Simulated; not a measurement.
```yaml
crystal:
  periodic: [false, false, false]
  atoms:
    - {symbol: Cu, position_ang: [-0.666074, -1.155022, -0.052617]}
    - {symbol: N, position_ang: [1.126672, -0.273946, 0.130432]}
    - {symbol: C, position_ang: [2.534083, -0.485251, 0.322480]}
    - {symbol: C, position_ang: [0.549611, 0.929011, 0.025132]}
    - {symbol: C, position_ang: [1.281698, 2.246609, 0.086970]}
    - {symbol: N, position_ang: [-0.775047, 0.842885, -0.154463]}
    - {symbol: C, position_ang: [-1.629689, 1.988765, -0.279874]}
    - {symbol: H, position_ang: [3.168166, -0.061408, -0.495042]}
    - {symbol: H, position_ang: [2.741583, -1.573665, 0.348539]}
    - {symbol: H, position_ang: [2.925683, -0.065852, 1.282772]}
    - {symbol: H, position_ang: [1.195387, 2.782303, -0.881787]}
    - {symbol: H, position_ang: [2.354686, 2.120711, 0.319430]}
    - {symbol: H, position_ang: [0.829004, 2.906014, 0.855774]}
    - {symbol: H, position_ang: [-2.664386, 1.659476, -0.502080]}
    - {symbol: H, position_ang: [-1.329676, 2.682398, -1.104285]}
    - {symbol: H, position_ang: [-1.685818, 2.610714, 0.649570]}
    - {symbol: C, position_ang: [-2.206913, -2.413030, -0.179090]}
    - {symbol: C, position_ang: [-1.003113, -3.118531, -0.000242]}
    - {symbol: H, position_ang: [-2.885599, -2.224048, 0.670564]}
    - {symbol: H, position_ang: [-2.662149, -2.312177, -1.179529]}
    - {symbol: H, position_ang: [-0.487419, -3.586912, -0.856395]}
    - {symbol: H, position_ang: [-0.710701, -3.499044, 0.993732]}
basis:
  gaussian: {orbitals: "6-31G*"}
total_charge: 1
magnetization: {spin_polarized: true, initial_magnetization: 1}
hamiltonian: {xc: {name: PBE}}
scf: {omitted_lower_state_checks: [starts]}
output: {forces: true}
```

```sh
$ dft run in.yaml --threads 2 --pin off --events-out ev --progress --plain --max-ram 22528MiB --backend cuda --devices 0, --max-vram 18GiB
```

It prints (some lines left out):

```
Functional definition: PBE
2292 factors; their error is unknown
mean field evaluation 1: about -53999.5090 eV, gradient 7.1e1 eV
mean field evaluation 2: about -53951.8381 eV, gradient 1.4e2 eV
mean field evaluation 4: about -54020.2676 eV, gradient 2.9e1 eV
mean field evaluation 8: about -54022.6522 eV, gradient 5.5e-1 eV
mean field evaluation 16: about -54022.5064 eV, gradient 9.2e-3 eV
mean field -54022.50636397 eV, -1985.2904911060 hartree, gradient 1.1e-5 eV, S^2 0.758168; 0 other end points of the search recorded, 0 dependent functions left out
reference -54022.50640838 eV, -1985.2904927378 hartree; 46, 45 occupied and 136, 137 virtual orbitals, 2292 factors
Total energy: -54022.50640838 eV, -1985.2904927378 hartree
Atom 0 at    -0.666074    -1.155022    -0.052617 Å, force     0.062574     0.099372    -0.029263 eV/Å
Atom 1 at     1.126672    -0.273946     0.130432 Å, force    -0.998428    -0.724141    -0.090910 eV/Å
Atom 2 at     2.534083    -0.485251     0.322480 Å, force     0.775369    -0.416591     0.090641 eV/Å
Atom 3 at     0.549611     0.929011     0.025132 Å, force     1.010311     1.704244     0.066068 eV/Å
Atom 4 at     1.281698     2.246609     0.086970 Å, force     0.049610     0.028948     0.019989 eV/Å
Atom 5 at    -0.775047     0.842885    -0.154463 Å, force    -0.199162    -1.232021     0.100638 eV/Å
Atom 6 at    -1.629689     1.988765    -0.279874 Å, force    -0.708864     0.483001    -0.213483 eV/Å
Atom 7 at     3.168166    -0.061408    -0.495042 Å, force    -0.351991     0.050962     0.166244 eV/Å
Atom 8 at     2.741583    -1.573665     0.348539 Å, force    -0.158184     0.249837    -0.013749 eV/Å
Atom 9 at     2.925683    -0.065852     1.282772 Å, force    -0.301684     0.044972    -0.254274 eV/Å
Atom 10 at     1.195387     2.782303    -0.881787 Å, force     0.015255    -0.104215     0.136597 eV/Å
Atom 11 at     2.354686     2.120711     0.319430 Å, force    -0.209347     0.029189    -0.044327 eV/Å
Atom 12 at     0.829004     2.906014     0.855774 Å, force     0.076199    -0.117833    -0.106412 eV/Å
Atom 13 at    -2.664386     1.659476    -0.502080 Å, force     0.289800    -0.023044     0.081292 eV/Å
Atom 14 at    -1.329676     2.682398    -1.104285 Å, force     0.145465    -0.256966     0.242910 eV/Å
Atom 15 at    -1.685818     2.610714     0.649570 Å, force     0.236273    -0.276661    -0.174434 eV/Å
Atom 16 at    -2.206913    -2.413030    -0.179090 Å, force     0.283147     0.228173     0.030007 eV/Å
Atom 17 at    -1.003113    -3.118531    -0.000242 Å, force     0.056951     0.358838    -0.003656 eV/Å
Atom 18 at    -2.885599    -2.224048     0.670564 Å, force     0.122245    -0.111899    -0.156768 eV/Å
Atom 19 at    -2.662149    -2.312177    -1.179529 Å, force     0.081454    -0.092128     0.190486 eV/Å
Atom 20 at    -0.487419    -3.586912    -0.856395 Å, force    -0.158482     0.048462     0.154898 eV/Å
Atom 21 at    -0.710701    -3.499044     0.993732 Å, force    -0.118510     0.029501    -0.192493 eV/Å
Dipole moment:     0.230613     0.419262     0.025777 e Å
Checks for a lower state left out: starts
```

Run time 2.5 s (2 threads of AMD EPYC 7R13 on a shared host and a share (18 GiB) of an NVIDIA H100 80GB HBM3), peak host memory 0.91 GiB.

The 6-31G sets use Cartesian d functions.

The dipole of an ion depends on the origin.
